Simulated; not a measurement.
Reactions of CH9BGeSi, SMILES `B[CH]([SiH3])[GeH3]`.

Calculated with an electronic-structure code (gas phase, PBE0-D4/def2-TZVP geometries, no zero-point term in ΔE). CCSD(T)/CBS adds triple-zeta CCSD(T) − MP2 to the extrapolated MP2 energy (def2 sets, frozen cores). This one scheme is used for every species. DFT in def2-TZVPP. For Ge outer-core shells are correlated without core-valence functions, which leaves a few kJ/mol of doubt a bond. Scalar relativity is left out up to krypton. One conformer a species, not always the lowest.

| reaction | MP2/CBS(def2) (kJ/mol) | CCSD/CBS(def2) (kJ/mol) | PBE0-D4 (kJ/mol) | ωB97X-V (kJ/mol) | CCSD(T)/CBS(def2) (kJ/mol) |
| --- | --- | --- | --- | --- | --- |
| `B[CH]([SiH3])[GeH3]` + `OC(O)O` → `OC(O)[O][GeH3]` + `BC[SiH3]` | -18 | -22 | -20 | -31 | -20 |
| `B[CH]([SiH3])[GeH3]` → `BC[SiH3]` + `[GeH2]` | 195 | 168 | 176 | 174 | 176 |
| `B[CH]([SiH3])[GeH3]` + `[SiH3]N[SiH3]` → `[SiH3][N]([SiH3])[GeH3]` + `BC[SiH3]` | -8 | -10 | -9 | -13 | -9 |
| `B[CH]([SiH3])[GeH3]` + HCl → `BC([SiH3])Cl` + GeH₄ | 89 | 82 | 75 | 71 | 83 |
| `B[CH]([SiH3])[GeH3]` + `N=CO` → `O/C=N/[SiH3]` + `B[CH2][GeH3]` | -35 | -36 | -34 | -38 | -34 |
| `B[CH]([SiH3])[GeH3]` + H₂O → `BC(O)[SiH3]` + GeH₄ | 141 | 127 | 109 | 107 | 127 |
| `B[CH]([SiH3])[GeH3]` + `C[SiH](O)S` → `C[SiH](S)O[SiH3]` + `B[CH2][GeH3]` | -90 | -94 | -84 | -92 | -90 |
| `B[CH]([SiH3])[GeH3]` + `O[SiH](Cl)Cl` → `Cl[SiH](Cl)[O][GeH3]` + `BC[SiH3]` | -34 | -40 | -35 | -46 | -36 |
| `B[CH]([SiH3])[GeH3]` + `B[SiH](O)F` → `B[SiH](B)F` + `O[CH]([SiH3])[GeH3]` | 305 | 285 | 269 | 272 | 285 |
| `B[CH]([SiH3])[GeH3]` + `NBS` → `[SiH3]NBS` + `B[CH2][GeH3]` | -30 | -33 | -26 | -32 | -31 |

Largest T1 diagnostic: 0.014, for `O/C=N/[SiH3]`.

Wall times of runs on species here (2 to 13 atoms): PBE0-D4/def2-TZVPP single point (24 runs), 0.2 to 19 s each; PBE0-D4/def2-TZVP vibrational analysis (19 runs), 0.8 s to 7 min each. They ran on 2 to 4 threads of various AMD EPYC, Arm Neoverse and Intel Xeon processors (where recorded). Some hosts were shared with other jobs. The program was a development build.
